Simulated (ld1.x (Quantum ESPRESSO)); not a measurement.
radium (Ra): excitation energies, all-electron against TM

ld1.x (Quantum ESPRESSO) 7.5 input, shortened:

```
&input
   title='Ra', zed=88., rel=1, dft='PBE', iswitch=3,
   config='[Rn] 6d0 7s2 7p0'
 /
 &inputp
   pseudotype=2, tm=.true., lloc=1,
   nlcc=.true., new_core_ps=.true., rcore=2.80
 /
3
7S  1  0   2.00   0.00  4.20  4.20  0.0
6D  3  2   0.00   0.00  4.20  4.20  0.0
6P  2  1   6.00   0.00  3.00  3.00  0.0
 &test
   configts(1)='6p6 6d0 7s2 7p0'
 /
```

Energies are relative to the spin-unpolarised reference configuration 6p6 6d0 7s2 7p0; without spin polarisation the order of configurations can differ from experiment. Not all tests gave a result: 4 of 7 tests not solved or not reliable. Left out of the table: 6p6 6d0 7s1 7p0 (solver errors, printed error -2.4 eV); 6p5 6d0 7s2 7p0 (solver errors, printed error -1.9 eV); 6p6 6d0 7s1 7p1 (solver errors, printed error -6.9 eV); 6p6 6d0 7s0 7p1 (solver errors, printed error -1.7 eV).

| valence configuration | charge | ΔE all-electron (eV) | error AE − PS (meV) |
| --- | --- | --- | --- |
| 6p6 6d0 7s0 7p0 | +2 | 15.593 | -4.5 |
| 6p6 6d0 7s1.5 7p0 | +0.5 | 2.169 | -1.4 |
| 6p6 6d0.5 7s1.5 7p0 | 0 | 0.987 | -3.8 |

Note: ghost state, extra bound levels that the all-electron valence spectrum of the same l lacks: s at -9.3 eV. A true bound ghost makes a file unfit for plane-wave use.

The run behind this took 2 s on one thread (processor not recorded).
